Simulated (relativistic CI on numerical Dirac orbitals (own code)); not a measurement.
Sensitivity of the levels of Cn LXXXII to α and to the nuclear radius

Method of calculation: Dirac-Coulomb-Breit CI, KLI orbitals optimised for each configuration, derivatives by finite differences, unscaled Slater integrals, QED left out (own radial code, finite nucleus).

CI space (outside the closed core [Ar] 3d10): 4s2 4p, 4s2 4d, 4s 4p2, 4s2 4f, 4p3, 4s 4p 4d, 4s 4p 4f, 4p 4d2. Levels of other configurations are missing.

With x = (α/α₀)² − 1 an excitation energy changes as ω = ω₀ + qx; K = 2q/ω₀ is the relative enhancement. Terms are leading LS components, so labels can repeat. The field-shift factor is F = δν/δ⟨r²⟩ for the transition from the lowest level.

Lowest level 4s2 4p 2P°_1/2.

| Level | ω₀ (cm⁻¹) | q (cm⁻¹) | K | F (GHz/fm²) |
| --- | --- | --- | --- | --- |
| 4s 4p2 4P_1/2 | 1759244 | 333600 | 0.379 | -90500 |
| 4s2 4p 2P°_3/2 | 7784809 | 1.36e+07 | 3.49 | -27300 |
| 4s 4p2 4P_3/2 | 9316498 | 1.39e+07 | 2.98 | -117000 |
| 4s 4p2 2D_5/2 | 9455004 | 1.391e+07 | 2.94 | -117000 |
| 4s 4p2 2D_3/2 | 9624953 | 1.386e+07 | 2.88 | -112000 |
| 4s 4p2 2P_1/2 | 9653668 | 1.386e+07 | 2.87 | -117000 |
| 4s2 4d 2D_3/2 | 10310602 | 1.382e+07 | 2.68 | -31000 |
| 4p3 2P°_3/2 | 11354296 | 1.425e+07 | 2.51 | -201000 |
| 4s2 4d 2D_5/2 | 11670906 | 1.533e+07 | 2.63 | -26400 |
| 4s 4p 4d 4F°_3/2 | 11687522 | 1.412e+07 | 2.42 | -119000 |
| 4s 4p 4d 4F°_5/2 | 11822971 | 1.415e+07 | 2.39 | -117000 |
| 4s 4p 4d 4D°_1/2 | 12022339 | 1.415e+07 | 2.35 | -117000 |
| 4s 4p 4d 2P°_3/2 | 12066141 | 1.415e+07 | 2.35 | -120000 |
| 4s 4p 4d 4P°_5/2 | 13196839 | 1.562e+07 | 2.37 | -116000 |
| 4s 4p 4d 2F°_7/2 | 13308819 | 1.565e+07 | 2.35 | -115000 |
| 4s 4p 4d 2F°_5/2 | 13395798 | 1.564e+07 | 2.34 | -116000 |
| 4s 4p 4d 2P°_3/2 | 13417531 | 1.565e+07 | 2.33 | -117000 |
| 4s2 4f 2F°_5/2 | 14149855 | 1.532e+07 | 2.17 | -25800 |
| 4s2 4f 2F°_7/2 | 14603657 | 1.574e+07 | 2.16 | -26100 |
| 4s 4p 4f 4G_5/2 | 15651737 | 1.556e+07 | 1.99 | -115000 |
| 4s 4p 4f 4G_7/2 | 15779142 | 1.56e+07 | 1.98 | -116000 |
| 4s 4p 4f 2D_5/2 | 15845068 | 1.564e+07 | 1.97 | -116000 |
| 4s 4p 4f 4F_3/2 | 15848492 | 1.564e+07 | 1.97 | -116000 |

At this charge energies of transitions that change n are usually good to better than 1 %, and those within a shell (Δn = 0) to a few per cent.
